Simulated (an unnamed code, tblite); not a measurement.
Spin states of [Ni(CN)4]2- (NiC₄N₄²⁻), formally d⁸, each relaxed with PBE-D4/def2-SVPD in the unnamed code. Electronic energies in the gas phase.

The xTB rows come from tblite. LC-ωPBE has ω = 0.4 bohr⁻¹. B3LYP takes the VWN-RPA correlation. A multiply charged anion in the gas phase is held together partly by the finite basis.

Singlet geometry (D4h within 0.1 Å):

Cartesian coordinates in Å:
```
Ni -0.0001 -0.0001 0.0002
C 1.1085 -1.4937 0.2390
N 1.8070 -2.4363 0.3908
C -1.0127 -0.9530 -1.2584
N -1.6504 -1.5533 -2.0535
C -1.1107 1.4925 -0.2365
N -1.8116 2.4337 -0.3849
C 1.0146 0.9539 1.2561
N 1.6554 1.5561 2.0472
```

Triplet geometry (C2v within 0.1 Å):

```xyz
9

Ni   -0.167    0.216   -0.009
C     0.603    1.645   -1.121
N     0.984    2.560   -1.770
C     1.259   -0.156    1.256
N     2.122   -0.356    2.041
C    -1.788   -0.115    1.057
N    -2.795   -0.223    1.672
C    -0.114   -1.323   -1.194
N    -0.104   -2.249   -1.931
```

Run but left out: HF/STO-3G, B2PLYP/def2-TZVPD (singlet: restricted singlet, unstable in another Hartree–Fock run and untested here); HF/def2-TZVPD, MP2/def2-TZVPD (singlet: restricted singlet, unstable towards broken spin symmetry).

Only these spin states were relaxed.

Q: Estimate which spin state lies lowest at each of these levels, and by how much: GFN1-xTB; GFN2-xTB; LDA (SPW92)/def2-TZVPD; PBE-D4/def2-TZVPD; revPBE-D4/def2-TZVPD; r2SCAN-D4/def2-TZVPD; B3LYP-D4/def2-TZVPD; PBE0-D4/def2-TZVPD; LC-ωPBE/def2-TZVPD.

A: 
```json
{"level": "GFN1-xTB", "triplet − singlet (kJ/mol)": "146.0", "lowest of these": "singlet", "remarks": "–"}
{"level": "GFN2-xTB", "triplet − singlet (kJ/mol)": "162.9", "lowest of these": "singlet", "remarks": "–"}
{"level": "LDA (SPW92)/def2-TZVPD", "triplet − singlet (kJ/mol)": "174.4", "lowest of these": "singlet", "remarks": "HOMO above zero (singlet), HOMO above zero (triplet)"}
{"level": "PBE-D4/def2-TZVPD", "triplet − singlet (kJ/mol)": "128.6", "lowest of these": "singlet", "remarks": "HOMO above zero (singlet), HOMO above zero (triplet)"}
{"level": "revPBE-D4/def2-TZVPD", "triplet − singlet (kJ/mol)": "121.5", "lowest of these": "singlet", "remarks": "HOMO above zero (singlet), HOMO above zero (triplet)"}
{"level": "r2SCAN-D4/def2-TZVPD", "triplet − singlet (kJ/mol)": "87.6", "lowest of these": "singlet", "remarks": "HOMO above zero (singlet), HOMO above zero (triplet)"}
{"level": "B3LYP-D4/def2-TZVPD", "triplet − singlet (kJ/mol)": "75.9", "lowest of these": "singlet", "remarks": "HOMO above zero (singlet), HOMO above zero (triplet)"}
{"level": "PBE0-D4/def2-TZVPD", "triplet − singlet (kJ/mol)": "67.4", "lowest of these": "singlet", "remarks": "HOMO above zero (singlet), HOMO above zero (triplet)"}
{"level": "LC-ωPBE/def2-TZVPD", "triplet − singlet (kJ/mol)": "88.1", "lowest of these": "singlet", "remarks": "–"}
```

Change of the triplet − singlet gap on mixing in exact exchange, in kJ/mol: PBE to PBE0 (25 % exact exchange) -61.2. The xTB methods have no spin-polarisation term.

| state | donor atoms | mean metal–ligand distance (Å) | range (Å) | Mulliken spin on the metal (PBE0) |
| --- | --- | --- | --- | --- |
| singlet | 4 | 1.875 | 1.88–1.88 | 0 |
| triplet | 4 | 1.956 | 1.94–1.97 | 1.73 |

⟨S²⟩ at PBE0-D4/def2-TZVPD: singlet 0.00 (pure 0.00), triplet 2.01 (pure 2.00).

Timing (inputs of 9 atoms), wall time on Arm Neoverse V2: PBE-D4/def2-TZVPD single point in the unnamed code (2 runs), 7 to 11 s each on 4 threads; r2SCAN-D4/def2-TZVPD single point in the unnamed code (2 runs), 12 to 25 s each on 4 threads; LC-wPBE/def2-TZVPD single point in the unnamed code (2 runs), 7.5 to 36 s each on 4 threads; PBE0-D4/def2-TZVPD single point in the unnamed code (2 runs), 18 to 35 s each on 4 threads; PBE-D4/def2-SVPD relaxation in the unnamed code (2 runs), 8.5 to 83 s each on 4 threads. The hosts were shared, and the unnamed code was a development build.
